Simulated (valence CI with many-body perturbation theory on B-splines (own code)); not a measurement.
Values are calculated unless marked as measured or tabulated.
Basis-set convergence for Hs LXX

Level of theory: configuration interaction combined with many-body perturbation theory (CI+MBPT): three valence electrons over a frozen Dirac-Fock core [Kr], a basis of 7 s, 7 p, 8 d, 6 f, 4 g, 1 h functions for each j, with the one-electron correlation potential Σ1, the two-electron term Σ2, the three-electron term Σ3, Breit, model QED; selected CI, second order for the rest, scaled by the run's own slope (own B-spline code, finite nucleus).

No measured spectrum was set against this ion. As an estimate, large intervals hold to a few tenths of a per cent, small ones and those within an open d or f shell to about a per cent. The list stops below the first excitations out of the core. Only levels of the ground parity were solved; by the run's estimate the other parity begins above the list, which can be wrong where configurations are misplaced.

The reference run has the lowest level (4d3/2^3) J=3/2 and an ionisation energy of 5117.92 eV. Its largest variational space holds 4298 state functions.

Levels are named by their leading jj configuration (3d3/2^4 stands for four electrons in 3d with j = 3/2), which in mixed levels can hold well under half, so a name can repeat and another be missing. Letters in brackets count levels of one name in rising energy.

Changed runs:
A. basis 6 s, 6 p, 5 d, 5 f, 1 g
B. basis 5 s, 5 p, 4 d, 4 f

Excitation energies of the reference run in cm⁻¹, and shifts in cm⁻¹:

```tsv
Level	Reference	A	B
(4d3/2^2 4d5/2) J=5/2 [a]	1029310	-210	-612
(4d3/2^2 4d5/2) J=3/2	1057600	-178	-280
(4d3/2^2 4d5/2) J=9/2	1083970	+7.6	+185
(4d3/2^2 4d5/2) J=7/2	1088230	-20	+99
(4d3/2^2 4d5/2) J=1/2	1088340	-93	+82
(4d3/2^2 4d5/2) J=5/2 [b]	1220530	+117	+823
Ionisation energy (eV)	5117.92	-0.05	-0.14
```

Timing: 3 timed runs behind this took 45 to 52 s of wall time each, on one thread of Arm Neoverse N1. The hosts were shared with other jobs, which can slow a run.
